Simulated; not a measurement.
`O[SiH](Cl)[SiH2]Cl`. Charge 0, multiplicity 1.

Z-matrix (Å, degrees):
```
Si
Cl 1 2.060
Si 1 2.346 2 106.2
O 1 1.636 2 111.6 3 118.8
H 1 1.478 2 107.7 3 -124.9
Cl 3 2.072 1 103.8 2 80.1
H 3 1.483 1 113.9 2 -37.4
H 3 1.485 1 113.2 2 -163.6
H 4 0.961 1 117.0 2 -72.5
```

(1) List the harmonic frequencies (cm⁻¹, unscaled) at PBE0-D4/def2-TZVP. (An estimate is asked.)

(2) Is this a minimum?

(3) Give the ideal-gas thermochemistry at 298.15 K and 1 bar (rigid rotor, harmonic oscillator; point group C1, symmetry number 1).

(4) And at 400, 500, 600, 800 and 1000 K?

Results:

(1) Computed: 30, 78, 121, 220, 285, 334, 406, 480, 529, 557, 672, 755, 787, 810, 879, 934, 938, 2226, 2246, 2256, 3888.

(2) Yes, all 21 modes are real.

(3) Zero-point energy 116.2 kJ/mol; H(298) − E = 139.7 kJ/mol; entropy 383.7 J/(mol·K), of which translation 171.1, rotation 121.7, vibration 90.9; G(298) − E = 25.3 kJ/mol. Modes under 100 cm⁻¹ are hindered rotations or soft bends, so the harmonic entropy is rough.

(4) 
```
T (K)  H − E (kJ/mol)  S (J/mol/K)  G − E (kJ/mol)
  400           152.7        421.3           -15.8
  500           167.0        453.1           -59.5
  600           182.4        481.0          -106.3
  800           215.2        528.2          -207.3
 1000           250.1        567.1          -317.0
```

Wall times of runs on this molecule (9 atoms): PBE0-D4/def2-TZVP relaxation, 47 s; PBE0-D4/def2-TZVP vibrational analysis, 2.3 min. They ran on 4 threads of Arm Neoverse V2. The hosts were shared, so the times are rough. The program was a development build.
